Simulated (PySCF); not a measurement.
## Spinor energies of Ds⁷⁰⁺ (darmstadtium, charge +70)

Start: [Kr] 4d4; 4d3/2 filled at m_j = -3/2, -1/2, +1/2, +3/2. Calculated with PySCF 2.14 in an uncontracted even-tempered set (15 s from 14 bohr⁻², ratio 2.8; 14 p from 19 bohr⁻², ratio 2.8; 9 d from 19 bohr⁻², ratio 2.8; 3 f from 70 bohr⁻², ratio 3): generalised Hartree-Fock with the X2C-1e Hamiltonian and a Gaussian nucleus; one run each with spin-orbit coupling (SO) switched off, then screened by Boettger's factors.

```json
{"spinor shell": "1s1/2", "electrons": "2", "ε, spin-free (eV)": "-187596.0", "ε, screened SO (eV)": "-187307.3", "weight of nominal j (screened SO)": "1.000", "rms radius, screened SO (bohr)": "0.0112"}
{"spinor shell": "2s1/2", "electrons": "2", "ε, spin-free (eV)": "-41605.1", "ε, screened SO (eV)": "-41503.7", "weight of nominal j (screened SO)": "1.000", "rms radius, screened SO (bohr)": "0.0459"}
{"spinor shell": "2p1/2", "electrons": "2", "ε, spin-free (eV)": "-32925.9", "ε, screened SO (eV)": "-40448.7", "weight of nominal j (screened SO)": "1.000", "rms radius, screened SO (bohr)": "0.0376"}
{"spinor shell": "2p3/2", "electrons": "4", "ε, spin-free (eV)": "-32925.9", "ε, screened SO (eV)": "-30682.0", "weight of nominal j (screened SO)": "1.000", "rms radius, screened SO (bohr)": "0.0498"}
{"spinor shell": "3s1/2", "electrons": "2", "ε, spin-free (eV)": "-14326.5", "ε, screened SO (eV)": "-14287.8", "weight of nominal j (screened SO)": "1.000", "rms radius, screened SO (bohr)": "0.118"}
{"spinor shell": "3p1/2", "electrons": "2", "ε, spin-free (eV)": "-11951.2", "ε, screened SO (eV)": "-13805.3", "weight of nominal j (screened SO)": "1.000", "rms radius, screened SO (bohr)": "0.110"}
{"spinor shell": "3p3/2", "electrons": "4", "ε, spin-free (eV)": "-11951.2", "ε, screened SO (eV)": "-11360.9", "weight of nominal j (screened SO)": "1.000", "rms radius, screened SO (bohr)": "0.133"}
{"spinor shell": "3d3/2", "electrons": "4", "ε, spin-free (eV)": "-10418.7", "ε, screened SO (eV)": "-10669.1", "weight of nominal j (screened SO)": "1.000", "rms radius, screened SO (bohr)": "0.114"}
{"spinor shell": "3d5/2", "electrons": "6", "ε, spin-free (eV)": "-10418.7", "ε, screened SO (eV)": "-10221.7", "weight of nominal j (screened SO)": "1.000", "rms radius, screened SO (bohr)": "0.119"}
{"spinor shell": "4s1/2", "electrons": "2", "ε, spin-free (eV)": "-6655.7", "ε, screened SO (eV)": "-6640.8", "weight of nominal j (screened SO)": "1.000", "rms radius, screened SO (bohr)": "0.245"}
{"spinor shell": "4p1/2", "electrons": "2", "ε, spin-free (eV)": "-5804.9", "ε, screened SO (eV)": "-6442.9", "weight of nominal j (screened SO)": "1.000", "rms radius, screened SO (bohr)": "0.239"}
{"spinor shell": "4p3/2", "electrons": "4", "ε, spin-free (eV)": "-5804.9", "ε, screened SO (eV)": "-5595.1", "weight of nominal j (screened SO)": "1.000", "rms radius, screened SO (bohr)": "0.273"}
{"spinor shell": "4d3/2", "electrons": "4", "ε, spin-free (eV)": "-5225.7", "ε, screened SO (eV)": "-5301.0", "weight of nominal j (screened SO)": "1.000", "rms radius, screened SO (bohr)": "0.259"}
```

| quantity | spin-free | screened SO |
| --- | --- | --- |
| E (hartree) | -40307.70208 | -40639.58657 |
| M_J | 0 | 0 |
| ⟨J²⟩ | 4.000 | 0.000 |
| ⟨L²⟩ | 6.000 | 2.932 |
| ⟨S²⟩ | 6.000 | 2.932 |

Breit and QED terms are absent; they matter most for the inner s and p1/2 levels.

Densities and radii are taken from the X2C orbitals without a picture-change correction, which distorts them close to the nucleus.

Without spin-orbit coupling the j labels of p, d and f shells carry no meaning; the spin-free column gives the mean over the occupied spinors of each nl shell, and its ⟨J²⟩ belongs to a mixture of degenerate components.

Of two timed runs behind this, the shorter took 9.8 s of wall time and the longer 18 s, on one thread of AMD EPYC 7R43. The hosts were shared, so the times are rough. Work shared with other runs, such as the integrals, isn't counted.
